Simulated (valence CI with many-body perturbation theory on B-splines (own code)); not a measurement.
# Questions on Mt104+

Calculated by relativistic CI+MBPT: three valence electrons over a frozen Dirac-Fock core [He], radial functions for each j: 9 s, 9 p, 8 d, 6 f, 3 g, 1 h, with the one-electron correlation potential Σ1 (screened to all orders), the two-electron term Σ2, the three-electron term Σ3, Breit, model QED; selected single and double excitations, second order for the rest, scaled by the run's own slope (own B-spline code, finite nucleus).

The last digits are not significant, and no measured levels were compared; by estimate large intervals hold to a few tenths of a per cent, small ones and those within an open d or f shell to about a per cent.

Levels are named by their leading jj configuration (3d3/2^4 stands for four electrons in 3d with j = 3/2), which in mixed levels can hold well under half, so a name can repeat and another be missing.

Rates and lifetimes use the calculated energies. Strong lines usually hold to 10 to 20 %, long lifetimes can be off by a factor of two.

Question: What is the ground level?

Answer: (2s^2 2p1/2) J=1/2, composition 100 % 2s²2p ²P°, g = 0.534.

Question: Where does the other parity begin?

Answer: At (2s 2p1/2^2) J=1/2, 514 eV.

Question: Name the longest-lived excited levels whose lifetime is computed, and their main decay.

Answer: (2s 2p1/2^2) J=1/2 at 514 eV lives 18.4 ps, mostly by E1 to (2s^2 2p1/2) J=1/2; (2s 2p1/2 2p3/2) J=5/2 at 10204 eV lives 5.03 ps, mostly by E2 to (2s 2p1/2^2) J=1/2.

Question: What is the ionisation energy?

Answer: 49351 eV; NIST lists 49400 ± 600 eV (theoretical).

Question: What are the static dipole polarisabilities of the lowest levels?

Answer: (2s^2 2p1/2) J=1/2 1.83e-05 bohr³, of which the core gives 2.68e-08.

Question: Among levels below 33313 eV, which E1 lines absorb most strongly from the ground level?

Answer: to (2s^2 3d3/2) J=3/2 at 0.03905 nm, f = 0.400; to (2s 2p1/2 2p3/2) J=3/2 at 0.1198 nm, f = 0.377; to (2s 2p1/2 2p3/2) J=1/2 at 0.1197 nm, f = 0.194.

Question: How well does LS coupling describe the low levels?

Answer: Among the lowest 20 levels the leading LS term, summed over configurations, holds 77 % on average. For single configurations the figures are 76 % in LS and 99 % in jj coupling. Terms mix most in the J = 1/2 level at 514 eV, where the leading one holds 46 %.

Cost: the run behind this needed 11 s on one thread of Arm Neoverse V1. The host was shared, so the time is rough.
